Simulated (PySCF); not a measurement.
CH₁₀Si₄, SMILES [SiH3][Si@@H]1C[SiH2][SiH2]1. Heavy atoms are numbered as in [SiH3:1][Si@@H:2]1[CH2:3][SiH2:4][SiH2:5]1. Hydrogens are named by the atom that carries them.

Geometry optimised at ωB97X-D3(BJ)/def2-SVP. The structure was generated by enumeration; whether it is a known compound was not checked.

Level of theory: PBE/def2-TZVP run with PySCF.

Atomic charges (e), one atom of each kind:

```json
[
 {"atom": "Si1 (SiH3)", "Löwdin": "0.09", "meta-Löwdin": "0.17", "IAO": "0.26"},
 {"atom": "Si2 (SiH)", "Löwdin": "0.04", "meta-Löwdin": "0.26", "IAO": "0.32"},
 {"atom": "C3 (CH2)", "Löwdin": "-0.48", "meta-Löwdin": "-0.64", "IAO": "-0.79"},
 {"atom": "Si4 (SiH2)", "Löwdin": "0.13", "meta-Löwdin": "0.35", "IAO": "0.45"},
 {"atom": "Si5 (SiH2)", "Löwdin": "0.08", "meta-Löwdin": "0.06", "IAO": "0.11"},
 {"atom": "H on Si1", "Löwdin": "-0.03", "meta-Löwdin": "-0.06", "IAO": "-0.09"},
 {"atom": "H on Si2", "Löwdin": "-0.01", "meta-Löwdin": "-0.06", "IAO": "-0.08"},
 {"atom": "H on C3", "Löwdin": "0.16", "meta-Löwdin": "0.14", "IAO": "0.16"},
 {"atom": "H on Si4", "Löwdin": "-0.02", "meta-Löwdin": "-0.07", "IAO": "-0.09"},
 {"atom": "H on Si5", "Löwdin": "-0.02", "meta-Löwdin": "-0.05", "IAO": "-0.07"}
]
```

Computed Mayer and Wiberg (Löwdin basis) orders of the bonds:
| bond | Mayer | Wiberg |
|---|---|---|
| Si1–Si2 | 0.95 | 1.15 |
| Si2–C3 | 0.95 | 1.13 |
| C3–Si4 | 0.97 | 1.17 |
| Si2–Si5 | 0.94 | 1.06 |
| Si4–Si5 | 0.96 | 1.10 |
